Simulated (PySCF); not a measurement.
## Exercise with solution: chemical shift, span and skew from a shielding tensor

Al(H)2(F)(OMe2) (C2H8AlFO), SMILES COC.[F][AlH2] (of its parts, which are bonded in the computed structure), neutral, multiplicity 1. Atoms are numbered in the order given.

```xyz
13

Al     0.2693    -1.2473    -0.1169
H      1.6358    -1.5844     0.6265
H      0.1217    -1.4465    -1.6938
F     -1.1675    -1.4810     0.7566
C      1.3584     1.4631    -0.4890
O      0.2602     0.7217     0.0340
C     -0.9979     1.4031     0.0295
H      1.4779     2.3958     0.0840
H      2.2544     0.8394    -0.3689
H      1.1956     1.6897    -1.5556
H     -1.2877     1.6519    -1.0049
H     -0.9156     2.3194     0.6344
H     -1.7203     0.7082     0.4736
```

Geometry optimised at ωB97X-D3(BJ)/def2-SVP. The structure was generated by enumeration; whether it is a known compound was not checked.

GIAO shieldings from PBE/pcSseg-1 run with PySCF, non-relativistic, no solvent. The symmetric part of the tensor of F4 has the principal values 276.2, 376.6, 394.1 ppm. The same nucleus in CFCl3 has σ = 133.6 ppm at this level (PySCF, at its B3LYP-D3(BJ)/def2-TZVP geometry).

Task: Work out the isotropic shielding, the ¹⁹F shift against CFCl3, the span and the skew.

Result: 
σ(iso) = (σ11 + σ22 + σ33)/3 = 349.0 ppm. δ = σ(ref) − σ(iso) = 133.6 − (349.0) = -215.4 ppm.
Span Ω = σ33 − σ11 = 117.9 ppm. Skew κ = 3(σ(iso) − σ22)/Ω = -0.70. Tumbling in solution averages the tensor to δ; in a static solid the shielding alone would spread this spin-1/2 line over Ω.
